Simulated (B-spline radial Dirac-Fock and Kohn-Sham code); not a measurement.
**Magnetic form factor of the 4f shell of Rn²⁷⁺**

System: the Rn²⁷⁺ ion, [Kr] 4d10 4f13.

Calculated with an atomic code on a B-spline grid, using relativistic Hartree-Fock (Dirac-Fock) wave functions, averaged over the configuration. ⟨j_K⟩ is the integral of the 4f radial density with the spherical Bessel function j_K(4πsr), s = sin θ/λ.

Hund's rules give S = 1/2, L = 3, J = 7/2 for 4f13, so g = 1.143, and the dipole approximation is F = ⟨j0⟩ + C₂⟨j2⟩ with C₂ = (2 − g)/g = 0.750.

```tsv
s (Å⁻¹)	⟨j0⟩	⟨j2⟩	⟨j4⟩	⟨j6⟩	F (dipole)
0	1.0000	0.0000	0.0000	0.0000	1.0000
0.07	0.9939	0.0024	0.0000	0.0000	0.9957
0.08	0.9921	0.0032	0.0000	0.0000	0.9944
0.1	0.9876	0.0049	0.0000	0.0000	0.9913
0.12	0.9822	0.0071	0.0000	0.0000	0.9875
0.14	0.9759	0.0096	0.0000	0.0000	0.9831
0.17	0.9647	0.0140	0.0001	0.0000	0.9752
0.21	0.9466	0.0211	0.0002	0.0000	0.9624
0.25	0.9252	0.0294	0.0004	0.0000	0.9473
0.31	0.8873	0.0439	0.0009	0.0000	0.9203
0.37	0.8435	0.0603	0.0017	0.0000	0.8887
0.45	0.7775	0.0842	0.0035	0.0001	0.8406
0.54	0.6960	0.1122	0.0066	0.0003	0.7802
0.66	0.5818	0.1482	0.0131	0.0008	0.6930
0.8	0.4502	0.1839	0.0240	0.0020	0.5881
0.96	0.3140	0.2115	0.0401	0.0049	0.4726
1.17	0.1712	0.2239	0.0637	0.0113	0.3392
1.41	0.0622	0.2102	0.0882	0.0222	0.2198
```

Radial moments of the shell: ⟨r²⟩ = 0.1689, ⟨r⁴⟩ = 0.04849, ⟨r⁶⟩ = 0.02136 in powers of bohr.
